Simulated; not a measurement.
## Two structures, one formula

The two ends of one reaction step of C6H17NZn, singlet (PBE0-D4/def2-TZVP).

A:

```xyz
25
angstrom
Zn -0.4143 0.6401 0.3322
C -0.0872 2.2394 -0.7974
C -0.2629 2.0126 -2.2988
C -1.1835 -0.5492 1.7188
C -2.1633 0.0958 2.6968
H 1.4976 -0.2561 -1.4201
N 1.1557 -0.7885 -0.6288
C 2.2466 -1.0200 0.3043
C 0.5516 -2.0244 -1.1002
H 0.9331 2.5942 -0.5985
H -0.7415 3.0566 -0.4758
H 0.3877 1.2172 -2.6827
H -1.2870 1.7184 -2.5486
H -0.0364 2.9055 -2.8941
H -1.6778 -1.3856 1.2065
H -0.3573 -1.0081 2.2783
H -2.5588 -0.6151 3.4328
H -3.0242 0.5295 2.1794
H -1.6969 0.9095 3.2601
H 2.6976 -0.0676 0.5889
H 1.8527 -1.4917 1.2067
H 3.0295 -1.6696 -0.1098
H -0.2205 -1.7999 -1.8381
H 1.2822 -2.7088 -1.5524
H 0.0773 -2.5339 -0.2594
```

B:

```csv
atom,x (Å),y (Å),z (Å)
Zn1,-0.2387,-1.0128,0.9224
C2,0.2944,1.9829,-1.0283
C3,-0.9086,1.3874,-1.7376
C4,-1.7825,-0.5032,1.9812
C5,-2.0464,0.9964,2.0941
H6,1.0286,1.2120,-0.7813
N7,1.2119,-1.5246,-0.0548
C8,2.5500,-1.5722,0.4633
C9,1.1683,-1.7777,-1.4668
H10,0.7913,2.7297,-1.6520
H11,0.0038,2.4755,-0.0967
H12,-0.6191,0.8914,-2.6666
H13,-1.4167,0.6432,-1.1157
H14,-1.6484,2.1521,-1.9864
H15,-2.6552,-1.0091,1.5540
H16,-1.6511,-0.9393,2.9775
H17,-2.9271,1.2058,2.7109
H18,-2.2234,1.4550,1.1180
H19,-1.2046,1.5268,2.5470
H20,2.5687,-1.3846,1.5407
H21,3.0205,-2.5555,0.2968
H22,3.2096,-0.8236,-0.0092
H23,0.1429,-1.7548,-1.8459
H24,1.7456,-1.0347,-2.0452
H25,1.5863,-2.7662,-1.7195
```

Basis: def2-TZVPP; cores frozen in the correlated methods. The 3s and 3p shells of Cu and Zn are frozen; filled d shells are correlated. B3LYP uses VWN-RPA correlation.

**Question.** Which structure is lower at CCSD(T), and by how much? (To be estimated.)

**Answer.** Computed: B, by 1.12 kcal/mol (electronic energy, against the other). By their contacts, A is C₆H₁₇NZn ([CH3][CH2][Zn]([CH2][CH3])[NH]([CH3])[CH3]) and B is a complex of C₄H₁₁NZn ([CH3][CH2][Zn][N]([CH3])[CH3]) + C₂H₆ (CC).

All methods give the same order:

| method | E(B) − E(A) (kcal/mol) |
| --- | --- |
| SPW92 | -0.41 |
| PBE-D4 | -2.45 |
| BLYP-D4 | -3.85 |
| r2SCAN-D4 | -1.89 |
| B97M-V | -3.39 |
| PBE0-D4 | -1.28 |
| B3LYP-D4 | -2.91 |
| r2SCAN0-D4 | -1.00 |
| BHLYP-D4 | -1.90 |
| CAM-B3LYP-D4 | -2.52 |
| wB97X-V | -1.50 |
| wB97M-V | -0.71 |
| B2PLYP | -3.09 |
| PBE-QIDH | -0.96 |
| RPA on PBE | -1.32 |
| HF | -3.05 |
| MP2 | -2.03 |
| CCSD | -1.33 |
| CCSD(T) | -1.12 |

T1 diagnostic: at most 0.013.

Labels in which every atom is bracketed show which atoms are joined, not bond orders.

For scale, one of the runs: CCSD(T)/def2-TZVPP, 519 basis functions, launched by `dft run in.yaml --threads 11 --pin off --events-out ev --progress --plain --max-ram 174080MiB --backend cuda --devices 0, --max-vram 75GiB`. Time: 34 s of wall clock on 11 CPU threads of an AMD EPYC 7R13 and one NVIDIA H100; the host was shared. Peak host memory: 1.5 GiB.
